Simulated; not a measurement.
Reactions of AlBFH$_{4}$N (`[NH2][AlH][BH]F`).

Computed with an electronic-structure code on PBE0-D4/def2-TZVP structures; ΔE is electronic, products minus reactants. CCSD(T)/CBS is the MP2 limit (def2-TZVPP, def2-QZVPP) plus CCSD(T) − MP2 in def2-TZVPP, frozen cores. This one scheme is used for every species. Functionals use def2-TZVPP. B3LYP here is the variant with VWN-RPA as its local correlation; programs differ in this. Elements past krypton have def2 core potentials. For In outer-core shells are correlated without core-valence functions, which leaves a few kJ/mol of doubt a bond. One conformer a species, not always the lowest.

```csv
reaction,CCSD(T)/CBS(def2) (kJ/mol)
`[NH2][AlH][BH]F` + `S=C[SiH2]S` → `[NH2][AlH][CH]=S` + `FB[SiH2]S`,?
`[NH2][AlH][BH]F` + `[OH][InH2]` → `FB[O][InH2]` + `[NH2][AlH2]`,-218
`[NH2][AlH][BH]F` + `C=NCS` → `C=N[BH][AlH][NH2]` + `FCS`,32
`[NH2][AlH][BH]F` + dimethyl ether → `COCBF` + `[NH2][AlH2]`,-39
`[NH2][AlH][BH]F` + `[SiH3]O[SiH2]S` → `FBO[SiH3]` + `[NH2][AlH][SiH2]S`,-80
`[NH2][AlH][BH]F` + `CC(C)[Si]F` → `F[BH][AlH][F]` + `CC(C)[Si]N`,-38
`[NH2][AlH][BH]F` + `CC([SiH3])C=N` → `CC([SiH3])BF` + `N=[CH][AlH][NH2]`,?
`[NH2][AlH][BH]F` + `O[SiH2]OCF` → `[NH2][AlH][SiH2]O` + `FBOCF`,-65
`[NH2][AlH][BH]F` + CH₄ → `CBF` + `[NH2][AlH2]`,?
`[NH2][AlH][BH]F` + CH₃NH₂ → `NCBF` + `[NH2][AlH2]`,-48
```

Task: Fill in the missing values. (Best estimate.)

Result: Computed: `[NH2][AlH][BH]F` + `S=C[SiH2]S` → `[NH2][AlH][CH]=S` + `FB[SiH2]S`: -20.6 kJ/mol; `[NH2][AlH][BH]F` + `CC([SiH3])C=N` → `CC([SiH3])BF` + `N=[CH][AlH][NH2]`: -69.5 kJ/mol; `[NH2][AlH][BH]F` + CH₄ → `CBF` + `[NH2][AlH2]`: -49.3 kJ/mol.

Largest T1 diagnostic: 0.017, for `C=N[BH][AlH][NH2]`.

Wall-clock times of runs on species here (5 to 14 atoms): PBE0-D4/def2-TZVPP single point (28 runs), 0.25 to 5 s each; MP2/def2-QZVPP single point (24 runs), 4.9 to 40 s each; PBE0-D4/def2-TZVP relaxation (28 runs), 0.85 s to 2.8 min each; PBE0-D4/def2-TZVP vibrational analysis (25 runs), 1.7 s to 3.3 min each. They ran on 2 to 4 threads of various AMD EPYC, Arm Neoverse and Intel Xeon processors (where recorded). Some hosts were shared, and the program was a development build.
